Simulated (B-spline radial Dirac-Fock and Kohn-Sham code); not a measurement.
# Form factor and incoherent scattering function of Pu²⁰⁺

System: plutonium as Pu²⁰⁺ in the configuration [Xe] 4f14 5d6.

The run's input, task.json:

```json
{"items": [{
  "Z": 94,
  "q": 20,
  "cfg": [[1, 0, 2], [2, 0, 2], [2, 1, 6], [3, 0, 2], [3, 1, 6], [3, 2, 10], [4, 0, 2], [4, 1, 6], [4, 2, 10], [4, 3, 14], [5, 0, 2], [5, 1, 6], [5, 2, 6]],
  "A": 244,
  "rrms": 5.8948,
  "do": ["scatter"],
  "s": [0.0, 0.03, 0.04, 0.06, 0.07, 0.09, 0.12, 0.15, 0.2, 0.26, 0.33, 0.42, 0.55, 0.7, 0.91, 1.17, 1.51, 1.94, 2.5, 3.23, 4.16, 5.36, 6.9],
  "pz": [0, 0.1, 0.14, 0.21, 0.3, 0.44, 0.64, 0.93, 1.3, 2.0, 2.8, 4.1, 5.9, 8.6, 12.0, 18.0, 26.0, 38.0, 55.0, 80.0, 120.0],
  "hv_scatter": [1000, 2000, 5000, 8047.8, 10000, 17479.3, 100000, 200000]
}]}
```

Run with: `python xray_run.py task.json out`

Level of theory: Dirac-Fock orbitals of the configuration average with a finite nucleus; a radial atomic solver. f₀ is the Fourier transform of the spherical electron density, S the Waller-Hartree incoherent function, and s = sin θ/λ.

| s (Å⁻¹) | f₀ | S |
| --- | --- | --- |
| 0 | 74.000 | 0.000 |
| 0.03 | 73.917 | 0.070 |
| 0.04 | 73.852 | 0.123 |
| 0.06 | 73.669 | 0.276 |
| 0.07 | 73.550 | 0.375 |
| 0.09 | 73.259 | 0.615 |
| 0.12 | 72.692 | 1.076 |
| 0.15 | 71.978 | 1.649 |
| 0.2 | 70.484 | 2.812 |
| 0.26 | 68.257 | 4.468 |
| 0.33 | 65.198 | 6.613 |
| 0.42 | 60.812 | 9.484 |
| 0.55 | 54.246 | 13.554 |
| 0.7 | 47.225 | 17.991 |
| 0.91 | 39.247 | 23.671 |
| 1.17 | 31.972 | 29.513 |
| 1.51 | 24.978 | 35.398 |
| 1.94 | 18.909 | 41.462 |
| 2.5 | 14.690 | 48.058 |
| 3.23 | 11.771 | 54.462 |
| 4.16 | 8.689 | 59.550 |
| 5.36 | 6.046 | 63.599 |
| 6.9 | 4.650 | 66.865 |

f₀ starts at the number of electrons, 74, and has fallen to half at s ≈ 0.99 Å⁻¹. The sum of ⟨r²⟩ over the electrons is 12.55 bohr².

Values without a named source are computed, but for edge energies of neutral atoms, which are taken from tables.
